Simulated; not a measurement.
Reactions of `[CH3][Ge]([OH])([OH])[OH]`.

Program: an electronic-structure code. Geometries: PBE0-D4/def2-TZVP. ΔE: electronic, gas phase. CCSD(T)/CBS adds triple-zeta CCSD(T) − MP2 to the extrapolated MP2 energy (def2 sets, frozen cores). This one scheme is used for every species, atoms too. No spin–orbit coupling; open shells (•) take unrestricted orbitals. Spin–orbit coupling would lower the free atoms: a little for C, O; clearly for Ge. For Ge outer-core shells are correlated without core-valence functions, so the limit isn't a true one: a few kJ/mol of doubt a bond, and 10 to 20 or more in all where bonds break to atoms. Scalar relativity is left out up to krypton. Each species was taken in one conformer, which may not be the lowest.

```json
{"reaction": "`[CH3][Ge]([OH])([OH])[OH]` → `[CH3][Ge][OH]` + `OO`", "CCSD/CBS(def2) (kJ/mol)": "550"}
{"reaction": "`[CH3][Ge]([OH])([OH])[OH]` → `[CH2]` (triplet) + `[OH][GeH]([OH])[OH]`", "CCSD/CBS(def2) (kJ/mol)": "474"}
{"reaction": "`[CH3][Ge]([OH])([OH])[OH]` + `O[Si](Cl)(Cl)Cl` → `CO[Si](Cl)(Cl)Cl` + `[OH][GeH]([OH])[OH]`", "CCSD/CBS(def2) (kJ/mol)": "100"}
{"reaction": "`[CH3][Ge]([OH])([OH])[OH]` → `OC(O)[O][GeH3]`", "CCSD/CBS(def2) (kJ/mol)": "269"}
{"reaction": "`[CH3][Ge]([OH])([OH])[OH]` + SiH₄ → `[OH][Ge]([OH])([OH])[SiH3]` + CH₄", "CCSD/CBS(def2) (kJ/mol)": "-13"}
{"reaction": "`[CH3][Ge]([OH])([OH])[OH]` + H₂O → `[OH][Ge]([OH])([OH])[OH]` + CH₄", "CCSD/CBS(def2) (kJ/mol)": "-47"}
{"reaction": "`[CH3][Ge]([OH])([OH])[OH]` → CH₃OH + `[OH][Ge][OH]`", "CCSD/CBS(def2) (kJ/mol)": "194"}
{"reaction": "`[CH3][Ge]([OH])([OH])[OH]` + `F[SiH3]` → `[CH3][Ge]([OH])([OH])[SiH3]` + `OF`", "CCSD/CBS(def2) (kJ/mol)": "608"}
{"reaction": "`[CH3][Ge]([OH])([OH])[OH]` + `CB(N)O` → `COB(C)N` + `[OH][GeH]([OH])[OH]`", "CCSD/CBS(def2) (kJ/mol)": "106"}
{"reaction": "`[CH3][Ge]([OH])([OH])[OH]` → C• + Ge• + 6 H• + 3 O•", "CCSD/CBS(def2) (kJ/mol)": "4071"}
```

Q: Give the CCSD(T)/CBS values in the same order. (An estimate is asked.)

A: The calculation gave: 547, 485, 100, 269, -14, -46, 196, 598, 107, 4139 kJ/mol.

Largest T1 diagnostic: 0.015, for `[OH][Ge][OH]`.

Wall times of runs on species here (3 to 13 atoms): PBE0-D4/def2-TZVP relaxation (20 runs), 0.8 to 56 s each on 2 to 4 threads, plus one NVIDIA H100 GPU for 3 of the runs; PBE0-D4/def2-TZVP vibrational analysis (16 runs), 0.8 s to 3.6 min each on 2 to 4 threads. They ran on various AMD EPYC and Arm Neoverse processors (where recorded). Some hosts and some GPUs were shared, and the program was a development build.
